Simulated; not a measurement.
C₁₂H₂₄Cl₃FeO₃⁻, that is fac-FeCl3(THF)3 with one electron more. Total charge -1; quintet. Geometry PBE-D4/def2-SVP; atoms count from 1.

Cartesian coordinates in Å:
```
Fe 0.045 -1.115 1.173
Cl 0.960 -3.113 0.344
O -0.565 1.270 1.142
C 0.536 2.197 1.051
C 0.200 3.344 2.009
C -0.598 2.602 3.090
C -1.424 1.642 2.241
H 0.655 2.506 -0.009
H 1.454 1.669 1.382
H 1.110 3.848 2.394
H -0.434 4.113 1.514
H 0.092 2.006 3.724
H -1.217 3.264 3.729
H -1.738 0.707 2.747
H -2.337 2.145 1.833
Cl 1.341 -0.418 3.011
O -1.234 -0.848 -1.035
C -2.346 0.066 -0.975
C -3.482 -0.602 -1.755
C -3.205 -2.083 -1.460
C -1.682 -2.122 -1.542
H -2.025 1.047 -1.385
H -2.634 0.190 0.090
H -4.482 -0.260 -1.417
H -3.399 -0.397 -2.846
H -3.507 -2.320 -0.419
H -3.699 -2.784 -2.164
H -1.202 -2.914 -0.931
H -1.335 -2.234 -2.601
Cl -2.134 -1.643 1.936
O 1.841 -0.118 -0.380
C 1.755 -0.559 -1.747
C 3.194 -0.843 -2.188
C 3.817 -1.318 -0.868
C 3.166 -0.363 0.130
H 1.240 0.223 -2.344
H 1.150 -1.490 -1.773
H 3.244 -1.597 -3.001
H 3.696 0.083 -2.547
H 3.475 -2.350 -0.642
H 4.925 -1.278 -0.852
H 3.059 -0.761 1.160
H 3.722 0.607 0.183
```

Single mean-field runs in def2-TZVP are fitted with def2-universal-jkfit. The name describes the sextet; other states may take another shape.

(1) Estimate the Mulliken populations of the heavy atoms from the PBE0/def2-TZVP orbitals of the program.

(2) Where does the spin sit?

(3) And the Mayer bond orders between heavy atoms (over 0.3)?

Results:

(1) 
| atom | charge (e) | spin (α − β) | d electrons |
| --- | --- | --- | --- |
| Fe1 | 0.81 | 3.81 | 6.33 |
| Cl2 | -0.60 | 0.06 | – |
| O3 | -0.32 | 0.00 | – |
| C4 | -0.06 | 0.00 | – |
| C5 | -0.16 | 0.00 | – |
| C6 | -0.17 | 0.00 | – |
| C7 | -0.06 | 0.00 | – |
| Cl16 | -0.60 | 0.06 | – |
| O17 | -0.32 | 0.00 | – |
| C18 | -0.06 | 0.00 | – |
| C19 | -0.16 | 0.00 | – |
| C20 | -0.17 | 0.00 | – |
| C21 | -0.06 | 0.00 | – |
| Cl30 | -0.61 | 0.05 | – |
| O31 | -0.31 | 0.00 | – |
| C32 | -0.06 | 0.00 | – |
| C33 | -0.16 | 0.00 | – |
| C34 | -0.17 | 0.00 | – |
| C35 | -0.06 | 0.00 | – |
Mulliken values depend strongly on the basis.

(2) Summed by element: Fe 3.81, Cl 0.18, O 0.00, C 0.01, H 0.01, of 4 unpaired in all. Largest on single atoms: Fe1 3.81, Cl2 0.06, Cl16 0.06.

(3) Fe1–Cl2 0.60 (2.35 Å); Fe1–Cl16 0.59 (2.35 Å); Fe1–Cl30 0.56 (2.37 Å); O3–C4 0.94 (1.44 Å); O3–C7 0.91 (1.44 Å); C4–C5 1.02 (1.53 Å); C5–C6 1.01 (1.53 Å); C6–C7 1.03 (1.53 Å); O17–C18 0.96 (1.44 Å); O17–C21 0.93 (1.44 Å); C18–C19 1.02 (1.53 Å); C19–C20 1.01 (1.53 Å); C20–C21 1.03 (1.53 Å); O31–C32 0.96 (1.44 Å); O31–C35 0.93 (1.44 Å); C32–C33 1.02 (1.53 Å); C33–C34 1.01 (1.54 Å); C34–C35 1.03 (1.53 Å).
